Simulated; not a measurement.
Pa XXXI, configuration [Kr] 4d10 4f14 5s1.

Calculated with a radial shooting solver on a logarithmic mesh with Libxc functionals: non-relativistic Kohn-Sham, TPSS, spin-polarised, spherical densities, point nucleus; open shells are filled with parallel spins first (spin-orbit coupling, left out, can overturn this in heavy ions); meta-GGA in the generalised Kohn-Sham scheme; relativity is left out, which matters for an element this heavy.

Energy parts (eV):
part                       energy
total                  -669879.00
kinetic                 669775.44
electron-nucleus      -1536435.63
Hartree                 207535.90
exchange-correlation    -10754.70

Orbitals (lengths in bohr, moments of r in powers of bohr; <r^-3> diverges for s and p1/2; r(90%) holds 90 % of the orbital's charge):
orbital  occ.  eigenvalue (eV)  r(90%)       <r^4>  <1/r>  <r^-3>
1s up       1        -99100.20  0.0295   3.423e-07  90.46       -
1s down     1        -99099.88  0.0295   3.423e-07  90.46       -
2s up       1        -17831.23   0.106  0.00005360  21.45       -
2s down     1        -17831.01   0.106  0.00005360  21.45       -
2p up       3        -17270.26  0.0945  0.00003326  21.49   27200
2p down     3        -17270.03  0.0945  0.00003326  21.49   27200
3s up       1        -5079.438   0.252    0.001721  8.448       -
3s down     1        -5079.226   0.252    0.001721  8.448       -
3p up       3        -4806.632   0.244    0.001494  8.409    6159
3p down     3        -4806.408   0.244    0.001494  8.409    6159
3d up       5        -4299.909   0.219   0.0009548  8.358    1120
3d down     5        -4299.702   0.219   0.0009547  8.358    1120
4s up       1        -1855.106   0.520     0.03198  3.856       -
4s down     1        -1854.554   0.520     0.03190  3.857       -
4p up       3        -1728.892   0.524     0.03266  3.782    1618
4p down     3        -1728.311   0.524     0.03257  3.784    1619
4d up       5        -1494.871   0.529     0.03320  3.641   271.7
4d down     5        -1494.261   0.529     0.03308  3.643   272.0
4f up       7        -1172.672   0.524     0.03121  3.425   70.71
4f down     7        -1172.074   0.524     0.03102  3.428   70.82
5s up       1        -927.9670   0.952      0.3673  2.014       -
5s down     0        -924.6106   0.952      0.3673  2.013       -

The highest occupied level is 5s up at -927.97 eV. The density falls to 0.001 e/bohr^3 at r = 1.36 bohr. The spin density at the nucleus is 559.5 e/bohr^3 (1s 1.5, 2s 0.6, 3s 0.4, 4s -0.7, 5s 557.8). Spin moment in Bohr magnetons: 1. Summed over all electrons, <r^2> = 5.644 bohr^2, which gives a Langevin (diamagnetic) susceptibility term of -4.47 x 10^-6 cm^3/mol. Virial ratio -V/T = 2.00015. For comparison, the ionisation energy in NIST's Atomic Spectra Database is 1060 eV (theoretical). In exact Kohn-Sham theory the highest level is minus the ionisation energy, but local and semilocal functionals leave it too shallow, through self-interaction and a potential that decays too fast; potentials with the right tail come closer. The electron density at the nucleus is 5.436e+05 e/bohr^3.

The calculation behind this took 0.27 s of wall time on one thread (processor not recorded).
